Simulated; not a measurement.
Values are calculated unless marked as measured or tabulated.
Polarisability of the tantalum ion Ta4+, [Xe] 4f14 5d1, at imaginary frequency. Level of theory: scalar-relativistic Kohn-Sham, LB94 model potential, spin-polarised, spherical densities, finite nucleus; open shells are filled with parallel spins first (spin-orbit coupling, left out, can overturn this in heavy ions); Fermi nuclear charge, rms radius 5.3507 fm (a radial shooting solver on a logarithmic mesh with Libxc functionals). Response by self-consistent Sternheimer equations with the Hartree and adiabatic LDA kernel, the relativistic mass of each level held fixed and spin-orbit coupling left out.

| w (hartree) | alpha1(iw) (bohr^3) |
|---|---|
| 0.00266 | 3.947 |
| 0.0143 | 3.946 |
| 0.0360 | 3.942 |
| 0.0697 | 3.928 |
| 0.118 | 3.895 |
| 0.186 | 3.825 |
| 0.280 | 3.693 |
| 0.413 | 3.475 |
| 0.605 | 3.149 |
| 0.892 | 2.697 |
| 1.35 | 2.111 |
| 2.12 | 1.433 |
| 3.59 | 0.7964 |
| 6.94 | 0.3394 |
| 17.5 | 0.08940 |

Static values: alpha1 = 3.947 bohr^3 (0.5848 angstrom^3; uncoupled 6.279). C6 = 17.67, triple-dipole C9 = 47.26 atomic units. One-pole (London) frequency 4 C6 / (3 alpha1^2) = 1.513 hartree, against 1.828 for minus the highest occupied eigenvalue.

Timing: the calculation behind this needed 1.9 s of wall time on one thread (processor not recorded).
